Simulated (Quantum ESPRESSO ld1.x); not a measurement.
Input (ld1.x (Quantum ESPRESSO 7.5)):

```
 &input
    zed=91.0,
    iswitch=1,
    rel=1,
    lsd=1,
    dft='PZ',
    config='[Rn] 5f2',
    verbosity='high',
    prefix='ld1',
    max_out_wfc=37,
    file_charge='ld1.rho',
 /
```

Standard output:

```
     Program LD1 v.7.5 starts

     --------------------------- All-electron run ----------------------------

     scalar relativistic calculation

     atomic number is 91.00
     dft =PZ   lsd =1 sic =0 latt =0  beta=0.20 tr2=1.0E-14
     Exchange-correlation= PZ
                           (   1   1   0   0   0   0   0)
     mesh =2141 r(mesh) = 100.39782 a.u. xmin = -8.00 dx = 0.00800
     1 Ry =  13.60569312 eV, c = 137.03599908

     n l     nl                  e(Ry)          e(Ha)          e(eV)
     1 0     1S 1( 1.00)   -8304.827580045   -4152.413790022-112992.9354935
     2 0     2S 1( 1.00)   -1547.713643279    -773.856821640 -21057.7168727
     2 1     2P 1( 3.00)   -1290.574514513    -645.287257256 -17559.1607968
     3 0     3S 1( 1.00)    -390.456562897    -195.228281448  -5312.4321726
     3 1     3P 1( 3.00)    -318.920251711    -159.460125856  -4339.1310755
     4 0     4S 1( 1.00)     -99.907294438     -49.953647219  -1359.3079889
     4 1     4P 1( 3.00)     -76.536815964     -38.268407982  -1041.3364306
     3 2     3D 1( 5.00)    -255.915867169    -127.957933585  -3481.9127540
     5 0     5S 1( 1.00)     -23.324578137     -11.662289068   -317.3470523
     5 1     5P 1( 3.00)     -16.137249701      -8.068624851   -219.5584673
     4 2     4D 1( 5.00)     -52.714171592     -26.357085796   -717.2128419
     6 0     6S 1( 1.00)      -5.046570902      -2.523285451    -68.6620950
     5 2     5D 1( 5.00)      -8.519724086      -4.259862043   -115.9167514
     4 3     4F 1( 7.00)     -27.314745813     -13.657372906   -371.6360493
     6 1     6P 1( 3.00)      -3.296079266      -1.648039633    -44.8454430
     5 3     5F 1( 2.00)      -1.832888431      -0.916444216    -24.9377175
     1 0     1S 2( 1.00)   -8304.827672481   -4152.413836241-112992.9367511
     2 0     2S 2( 1.00)   -1547.713173752    -773.856586876 -21057.7104845
     2 1     2P 2( 3.00)   -1290.574113152    -645.287056576 -17559.1553360
     3 0     3S 2( 1.00)    -390.445277380    -195.222638690  -5312.2786253
     3 1     3P 2( 3.00)    -318.908657081    -159.454328541  -4338.9733225
     4 0     4S 2( 1.00)     -99.898684011     -49.949342005  -1359.1908380
     4 1     4P 2( 3.00)     -76.528934366     -38.264467183  -1041.2291960
     3 2     3D 2( 5.00)    -255.906612643    -127.953306321  -3481.7868398
     5 0     5S 2( 1.00)     -23.284275515     -11.642137758   -316.7987073
     5 1     5P 2( 3.00)     -16.084566942      -8.042283471   -218.8416818
     4 2     4D 2( 5.00)     -52.705632976     -26.352816488   -717.0966681
     6 0     6S 2( 1.00)      -4.972219244      -2.486109622    -67.6504892
     5 2     5D 2( 5.00)      -8.453042089      -4.226521045   -115.0094966
     4 3     4F 2( 7.00)     -27.302628103     -13.651314051   -371.4711794
     6 1     6P 2( 3.00)      -3.235556903      -1.617778452    -44.0219943
     5 3     5F 2( 0.00)      -1.762137490      -0.881068745    -23.9751019

     final scf error:  8.1E-15 reached in  24 iterations

     Etot =  -54381.860047 Ry,  -27190.930024 Ha, -739902.899263 eV
     Total magnetization:    2.00 Bohr mag.

     Ekin =   63731.630533 Ry,   31865.815267 Ha,  867113.007262 eV
     Encl = -137360.691658 Ry,  -68680.345829 Ha,-1868887.417863 eV
     Eh   =   20144.326907 Ry,   10072.163453 Ha,  274077.530062 eV
     Exc  =    -897.125829 Ry,    -448.562915 Ha,  -12206.018724 eV

     normalization and overlap integrals

     s(1S/1S) =  1.000000  <r> =   0.0139  <r2> =    0.0003  r(max) =   0.0083
     s(1S/2S) = -0.052713
     s(1S/3S) = -0.023052
     s(1S/4S) = -0.011694
     s(1S/5S) = -0.005841
     s(1S/6S) = -0.002624
     s(2S/2S) =  1.000000  <r> =   0.0582  <r2> =    0.0040  r(max) =   0.0491
     s(2S/3S) = -0.015157
     s(2S/4S) = -0.007310
     s(2S/5S) = -0.003608
     s(2S/6S) = -0.001616
     s(2P/2P) =  1.000000  <r> =   0.0541  <r2> =    0.0036  r(max) =   0.0418
     s(2P/3P) = -0.011454
     s(2P/4P) = -0.005263
     s(2P/5P) = -0.002481
     s(2P/6P) = -0.001013
     s(3S/3S) =  1.000000  <r> =   0.1503  <r2> =    0.0259  r(max) =   0.1388
     s(3S/4S) = -0.005424
     s(3S/5S) = -0.002572
     s(3S/6S) = -0.001143
     s(3P/3P) =  1.000000  <r> =   0.1543  <r2> =    0.0276  r(max) =   0.1410
     s(3P/4P) = -0.004459
     s(3P/5P) = -0.002020
     s(3P/6P) = -0.000818
     s(4S/4S) =  1.000000  <r> =   0.3260  <r2> =    0.1199  r(max) =   0.3089
     s(4S/5S) = -0.001877
     s(4S/6S) = -0.000812
     s(4P/4P) =  1.000000  <r> =   0.3509  <r2> =    0.1398  r(max) =   0.3293
     s(4P/5P) = -0.001506
     s(4P/6P) = -0.000596
     s(3D/3D) =  1.000000  <r> =   0.1403  <r2> =    0.0230  r(max) =   0.1155
     s(3D/4D) = -0.003279
     s(3D/5D) = -0.001306
     s(5S/5S) =  1.000000  <r> =   0.6816  <r2> =    0.5193  r(max) =   0.6448
     s(5S/6S) = -0.000534
     s(5P/5P) =  1.000000  <r> =   0.7683  <r2> =    0.6624  r(max) =   0.7154
     s(5P/6P) = -0.000383
     s(4D/4D) =  1.000000  <r> =   0.3644  <r2> =    0.1528  r(max) =   0.3346
     s(4D/5D) = -0.001086
     s(6S/6S) =  1.000000  <r> =   1.4984  <r2> =    2.5035  r(max) =   1.3787
     s(5D/5D) =  1.000000  <r> =   0.9075  <r2> =    0.9356  r(max) =   0.8131
     s(4F/4F) =  1.000000  <r> =   0.3623  <r2> =    0.1539  r(max) =   0.2897
     s(4F/5F) = -0.000507
     s(6P/6P) =  1.000000  <r> =   1.8195  <r2> =    3.7042  r(max) =   1.6440
     s(5F/5F) =  1.000000  <r> =   1.4790  <r2> =    2.6477  r(max) =   1.1109
     s(1S/1S) =  1.000000  <r> =   0.0139  <r2> =    0.0003  r(max) =   0.0083
     s(1S/2S) = -0.052713
     s(1S/3S) = -0.023052
     s(1S/4S) = -0.011693
     s(1S/5S) = -0.005847
     s(1S/6S) = -0.002614
     s(2S/2S) =  1.000000  <r> =   0.0582  <r2> =    0.0040  r(max) =   0.0491
     s(2S/3S) = -0.015157
     s(2S/4S) = -0.007309
     s(2S/5S) = -0.003612
     s(2S/6S) = -0.001611
     s(2P/2P) =  1.000000  <r> =   0.0541  <r2> =    0.0036  r(max) =   0.0418
     s(2P/3P) = -0.011454
     s(2P/4P) = -0.005263
     s(2P/5P) = -0.002485
     s(2P/6P) = -0.001004
     s(3S/3S) =  1.000000  <r> =   0.1503  <r2> =    0.0259  r(max) =   0.1388
     s(3S/4S) = -0.005424
     s(3S/5S) = -0.002575
     s(3S/6S) = -0.001139
     s(3P/3P) =  1.000000  <r> =   0.1543  <r2> =    0.0276  r(max) =   0.1410
     s(3P/4P) = -0.004459
     s(3P/5P) = -0.002023
     s(3P/6P) = -0.000812
     s(4S/4S) =  1.000000  <r> =   0.3260  <r2> =    0.1199  r(max) =   0.3089
     s(4S/5S) = -0.001879
     s(4S/6S) = -0.000809
     s(4P/4P) =  1.000000  <r> =   0.3509  <r2> =    0.1398  r(max) =   0.3293
     s(4P/5P) = -0.001508
     s(4P/6P) = -0.000591
     s(3D/3D) =  1.000000  <r> =   0.1403  <r2> =    0.0230  r(max) =   0.1155
     s(3D/4D) = -0.003279
     s(3D/5D) = -0.001309
     s(5S/5S) =  1.000000  <r> =   0.6811  <r2> =    0.5185  r(max) =   0.6448
     s(5S/6S) = -0.000532
     s(5P/5P) =  1.000000  <r> =   0.7675  <r2> =    0.6611  r(max) =   0.7154
     s(5P/6P) = -0.000380
     s(4D/4D) =  1.000000  <r> =   0.3644  <r2> =    0.1528  r(max) =   0.3346
     s(4D/5D) = -0.001088
     s(6S/6S) =  1.000000  <r> =   1.5020  <r2> =    2.5165  r(max) =   1.3787
     s(5D/5D) =  1.000000  <r> =   0.9063  <r2> =    0.9333  r(max) =   0.8131
     s(4F/4F) =  1.000000  <r> =   0.3623  <r2> =    0.1539  r(max) =   0.2897
     s(4F/5F) = -0.000505
     s(6P/6P) =  1.000000  <r> =   1.8287  <r2> =    3.7433  r(max) =   1.6440
     s(5F/5F) =  1.000000  <r> =   1.4941  <r2> =    2.7129  r(max) =   1.1109

     ------------------------ End of All-electron run ------------------------
```

Run on one thread of a shared host, so times are rough (Intel(R) Xeon(R) Processor @ 2.60GHz): 0.7 s of CPU time, 1.3 s wall, 24 iterations on 2141 mesh points.
